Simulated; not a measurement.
Reactions of `C[S][Al]([OH])[SiH3]`.

Computed with an electronic-structure code on PBE0-D4/def2-TZVP structures; ΔE is electronic, products minus reactants. CCSD(T)/CBS is the MP2 limit (def2-TZVPP, def2-QZVPP) plus CCSD(T) − MP2 in def2-TZVPP, frozen cores. This one scheme is used for every species. Each species was taken in one conformer, which may not be the lowest.

Question: Order these by ΔE at CCSD(T)/CBS, lowest first. (An estimate is asked.)
A. `C[S][Al]([OH])[SiH3]` + `OC(O)=S` → `[OH][Al]([OH])[SiH3]` + `CSC(O)=S`
B. `C[S][Al]([OH])[SiH3]` + H₂S → `[OH][AlH][SiH3]` + `CSS`
C. `C[S][Al]([OH])[SiH3]` + `NBCl` → `[NH2][Al]([OH])[SiH3]` + `CSBCl`
D. `C[S][Al]([OH])[SiH3]` + `O[Si](Cl)(Cl)Cl` → `[SiH3]O[Si](Cl)(Cl)Cl` + `C[S][AlH][OH]`
E. `C[S][Al]([OH])[SiH3]` + `F[SiH](F)F` → `F[Si](F)(F)[SiH3]` + `C[S][AlH][OH]`

Answer: D (-1.00 eV), A (-0.32 eV), E (+0.21 eV), C (+0.67 eV), B (+1.49 eV).

Largest T1 diagnostic: 0.016, for `OC(O)=S`.

Wall-clock times of runs on species here: PBE0-D4/def2-TZVP vibrational analysis (12 runs), 2.9 s to 2.8 min each. They ran on 2 to 4 threads of Arm Neoverse V1 or Intel Xeon Platinum 8581C (where recorded). Some shared hosts; development build.
